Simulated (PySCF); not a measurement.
Species: Cu(C2H4)F, C2H4CuF (singlet state).
Geometry (PBE0-D3(BJ)/def2-SVP, Å), atoms numbered from 1 in this order:
```xyz
8
C2H4CuF angstrom
Cu    -0.005   -0.001   -1.259
C     -0.388    0.566    0.638
C      0.392   -0.566    0.638
H      0.056    1.562    0.743
H     -1.476    0.506    0.756
H     -0.051   -1.561    0.754
H      1.481   -0.505    0.741
F     -0.008   -0.002   -3.011
```

Method used: PBE0-D3(BJ)/def2-SVP geometry optimisation, gas phase in PySCF 2.14.0.

Problem. Which atoms are bound to Cu1, and at what distances?

Solution. 3 atoms: F8 1.752 Å, C2 2.016 Å, C3 2.018 Å. The nearest atom not counted as bound is H4, at 2.54 Å (others tie with it).

Problem. List the angles at Cu1.

Solution. 
```json
{"angle": "C2–Cu1–F8", "degrees": "160.1", "distance of the outer atoms (Å)": "3.71"}
{"angle": "C3–Cu1–F8", "degrees": "160.0", "distance of the outer atoms (Å)": "3.71"}
{"angle": "C2–Cu1–C3", "degrees": "39.9", "distance of the outer atoms (Å)": "1.37"}
```

Problem. Describe the arrangement about Cu1 in numbers.

Solution. Angles 160.1°, 160.0° and 39.9°. Some of the bound atoms are bonded to each other. Differences among atoms that C2v makes equivalent are scatter left by the optimiser.

Problem. What are the other bond lengths?

Solution. C2–C3 1.375 Å; C2–H4 and 3 like bonds 1.095 Å.

Problem. Give some angles away from the centre.

Solution. Cu1–C2–C3 70.2°.

Problem. What are the rotational constants (commonest isotopes, rigid rotor)?

Solution. A = 23860, B = 3147, C = 2891 MHz: a near-prolate asymmetric top.

Point group: C2v (tolerance 0.08 Å). Charge 0, singlet. PBE0-D3(BJ)/def2-SVP frequencies: not computed here.

Run time: the PBE0-D3(BJ)/def2-SVP geometry optimisation behind this (8 atoms in its input) took 45 s (wall time) on one thread (processor not recorded).
